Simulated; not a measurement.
## A geometry optimisation of CH3F3Hf with PBE0-D4/def2-SVP

The starting geometry of this gas-phase triplet was optimised with GFN2-xTB.

```tsv
atom	x (Å)	y (Å)	z (Å)
C	-1.2057	-0.7347	0.1078
F	1.5849	-1.0011	0.1627
F	0.0406	0.7206	-1.9380
F	2.2342	1.6361	-0.4738
Hf	0.6889	0.6115	-0.1804
H	-0.0534	1.5644	1.1444
H	-1.0137	-1.6635	0.6241
H	-1.9757	-0.5986	-0.6382
```

Predict what it relaxes into with PBE0-D4/def2-SVP.

It rearranges, giving a structure given below by its coordinates. Distances that change by over a tenth: C1–Hf5 (2.34 → 3.11 Å). Contacts that open: Hf5–H6 (1.79 → 3.28 Å). Contacts that close: C1–H6 (2.77 → 1.09 Å).

The energy falls by 2.16 eV over 21 steps:

```json
{"step": "1", "E − E(last) (eV)": "2.159"}
{"step": "3", "E − E(last) (eV)": "1.519"}
{"step": "5", "E − E(last) (eV)": "1.385"}
{"step": "8", "E − E(last) (eV)": "0.791"}
{"step": "10", "E − E(last) (eV)": "0.213"}
{"step": "12", "E − E(last) (eV)": "0.041"}
{"step": "14", "E − E(last) (eV)": "0.012"}
{"step": "17", "E − E(last) (eV)": "0.001"}
{"step": "19", "E − E(last) (eV)": "0.000"}
{"step": "21", "E − E(last) (eV)": "0.000"}
```

Final geometry (Å):

```
atom    x (Å)    y (Å)    z (Å)
   C  -1.3352  -0.5089   0.3903
   F   1.6826  -0.9078   0.4215
   F  -0.0330   0.9962  -1.9142
   F   2.8255   1.8781  -0.7208
  Hf   1.3601   0.6615  -0.6363
   H  -1.3863   0.3038   1.1199
   H  -0.9377  -1.4765   0.7006
   H  -1.8759  -0.4116  -0.5523
```

No frequencies were run, so the end isn't proven a minimum. Open shells are spin-unrestricted. The triplet needn't be the ground state. Atoms past krypton carry core potentials, without spin–orbit terms. Run with an electronic-structure code, 110 s on 2 threads of Arm Neoverse V1 (shared host).
